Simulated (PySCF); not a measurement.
## Ionisation energy of Ds¹⁰²⁺ by level of theory

Ds¹⁰²⁺ [He] 2s2 2p4 (3P) → Ds¹⁰³⁺ [He] 2s2 2p3 (4S), as a difference of total energies. Computed with PySCF 2.14 in an even-tempered Gaussian basis (17 s from 100 bohr⁻², ratio 2.2; 14 p from 130 bohr⁻², ratio 2.2; 5 d from 500 bohr⁻², ratio 2.4; 5 f from 760 bohr⁻², ratio 2.4; 4 g from 1100 bohr⁻², ratio 2.4), with the spin-free X2C one-electron Hamiltonian (Gaussian nucleus). Correlated levels: nothing frozen; virtual orbitals above 40 to 60 times the deepest correlated orbital energy dropped. The calculations carry no spin-orbit coupling.

```tsv
method	ionisation energy (eV)
UHF	41115.6
LDA	41099.2
PBE	41121.3
PBE0	41120.3
r2SCAN	41127.0
MN15	41102.3
revPBE	41120.9
MP2 (all electrons)	41117.8
SCS-MP2 (all electrons)	41117.9
```

**Question.** How much does correlation contribute at MP2 (all electrons)?

**Answer.** 41117.8 − (41115.6) = 2.2 eV, measured against UHF.

Spin-orbit coupling is strong in these open shells (close to jj coupling). The scalar numbers leave it out and a first-order estimate fails, so it can dominate the gap to the real levels.

For this ion Breit and QED terms and the two-electron picture change, all absent here, outweigh the differences among the correlated methods.

For comparison: 38500 ± 500 eV (theoretical estimate listed by NIST; NIST Atomic Spectra Database, ionization energies).
